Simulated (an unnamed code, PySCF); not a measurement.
CH₁₀N₂Si₂ (SMILES N[SiH2]C[SiH2]N), singlet, geometry from GFN2-xTB. Base run: CASSCF(6,5)/STO-3G (PySCF).

Input for PySCF:
```python
from pyscf import gto, scf, mcscf
import numpy

mol = gto.Mole()
mol.atom = '''
    Si    1.60103284   -0.47358581   -0.12858007
    N     2.93132405    0.61142081    0.06593236
    C     0.03333447    0.57831067    0.01815075
    Si   -1.58665623   -0.41563802    0.00100225
    N    -3.03629615    0.50354559    0.21173997
    H     1.74394215   -1.43106580    0.96917231
    H     1.57849576   -1.20105411   -1.41069148
    H     3.86304382    0.22993059    0.08250775
    H     2.93205439    1.47759953   -0.44871766
    H     0.01493067    1.30723799   -0.79413230
    H     0.09212629    1.15917086    0.93948461
    H    -1.59604808   -1.36787441    1.11240387
    H    -1.75903400   -1.06240632   -1.30148729
    H    -3.32477297    1.13099284   -0.52129503
    H    -3.21121242    0.93197365    1.10623394
'''
mol.basis = 'sto-3g'
mol.verbose = 4
mol.build()

mf = scf.RHF(mol)
mf.kernel()
mc = mcscf.CASSCF(mf, 5, 6)
mc.fix_spin_(ss=0.0)
mc.kernel()
occ = numpy.linalg.eigvalsh(mc.fcisolver.make_rdm1(mc.ci, mc.ncas, mc.nelecas))[::-1]
ss = mc.fcisolver.spin_square(mc.ci, mc.ncas, mc.nelecas)[0]
print('natural occupations', occ.round(4), ' <S^2>', round(ss, 4))
```

Programs used: unnamed code, PySCF; a row that names a program was run with it.

The base run was repeated with changes; each row names its change, and settings that it needs were set with it.

```csv
change,ΔE vs base (mEh),natural occupations,<S^2> of the state
base,0.000,2.00 1.98 1.98 0.02 0.02,0.00
orbitals = fixed (CASCI),29.893,2.00 2.00 2.00 0.00 0.00,0.00
conv_tol = 1e-5,0.452,2.00 1.98 1.98 0.02 0.02,0.00
"active space = 2 electrons, 2 orbitals",___,___,0.00
"active space = 8 electrons, 7 orbitals",___,___,0.00
fix_spin_ = off,0.002,2.00 1.98 1.98 0.02 0.02,0.00
"active space = 4 electrons, 5 orbitals",-0.245,1.98 1.98 0.02 0.02 0.00,0.00
"code = unnamed; correction = SC-NEVPT2, all electrons",___,-,-
orbitals = fixed (CASCI); correction = SC-NEVPT2,-192.6,2.00 2.00 2.00 0.00 0.00,0.00
code = unnamed,0.023,-,-
solver = newton,0.109,2.00 1.98 1.98 0.02 0.02,0.00
```

Q: Complete the blanks.

A: 
- active space = 2 electrons, 2 orbitals, ΔE vs base (mEh): 20.652
- active space = 2 electrons, 2 orbitals, natural occupations: 1.99 0.01
- active space = 8 electrons, 7 orbitals, ΔE vs base (mEh): -13.879
- active space = 8 electrons, 7 orbitals, natural occupations: 2.00 1.98 1.98 1.98 0.03 0.02 0.02
- code = unnamed; correction = SC-NEVPT2, all electrons, ΔE vs base (mEh): -197.1

Active orbitals are taken around the Fermi level unless the row says otherwise; CASSCF can end in different local minima, and two programs can end on different orbitals. State-averaged rows give the lowest state.
